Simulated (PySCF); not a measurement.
Caution: the restricted solution is unstable towards spin-unrestricted or complex orbitals, so a lower solution exists and this singlet may not be the ground state. This singlet is an excited state, 0.71 eV above the relaxed triplet at the level frozen-core fic-MRCISD+Q@CASSCF(2e,2o)/cc-pVTZ.

B3LYP has the VWN-RPA correlation part, as in Gaussian. 

Cartesian coordinates (Å):
SMILES: C#C[S+]
```xyz
4

C     -0.7442     0.0050    -0.0871
C      0.5023    -0.0032     0.0583
S      2.0545    -0.0126     0.2360
H     -1.8126     0.0108    -0.2071
```
Charge +1, spin multiplicity 1.

Problem. What is the computed total energy, HOMO, HOMO–LUMO gap and LUMO (B3LYP-D3(BJ)/def2-TZVP (PySCF))?

Solution. 
The total energy is -474.5964 Ha and the HOMO is -13.89 eV. The HOMO–LUMO gap is 1.19 eV. The LUMO is -12.69 eV.
